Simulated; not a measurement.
Reaction (ligand exchange at the Si–Se bond): `C#C[Se][SiH3]` + `O[SiH3]` → `[SiH3]O[SiH3]` + `C#C[SeH]`

Computed with an electronic-structure code on PBE0-D4/def2-TZVP structures; ΔE is electronic, products minus reactants. CCSD(T)/CBS is the MP2 limit (def2-TZVPP, def2-QZVPP) plus CCSD(T) − MP2 in def2-TZVPP, frozen cores. Functionals use def2-TZVPP. For Se outer-core shells are correlated without core-valence functions, which leaves a few kJ/mol of doubt a bond. Scalar relativity is left out up to krypton. Each species was taken in one conformer, which may not be the lowest.

CCSD(T)/CBS gives -0.40 eV.

Another level gave -0.39 eV. Which?
A. CCSD(T)/def2-TZVPP
B. r2SCANh/def2-TZVPP
C. BHLYP/def2-TZVPP
D. LDA (SPW92)/def2-TZVPP

B. r2SCANh -0.39, CCSD(T)/def2-TZVPP -0.44, LDA (SPW92) -0.30, BHLYP -0.55 eV.

Largest T1 diagnostic among the species: 0.011.

Leaving LDA and LC-ωPBE aside and taking each functional with its dispersion term where it has one, the values, not all of them listed here, spread over 0.27 eV, from CAM-B3LYP-D4 to revPBE-D4. From BLYP to BHLYP (50 % exact exchange), in def2-TZVPP and without D4, ΔE moves by −0.10 eV. At CCSD(T), def2-SVP lies −0.06 eV from the extrapolated value and def2-TZVPP −0.04 eV.

CCSD(T)/CBS has its own doubt, a few kJ/mol and more with outer-core shells, so smaller differences from it don't rank the levels.

Wall times of runs on species here (5 to 9 atoms): revPBE-D4/def2-TZVPP single point (4 runs), 0.8 to 2.3 s each; PBE0-D4/def2-TZVP vibrational analysis (4 runs), 22 s to 2.3 min each. They ran on 2 to 4 threads of AMD EPYC 7B13 or Arm Neoverse V2 (where recorded). Some hosts were shared, so the times are rough. The program was a development build.
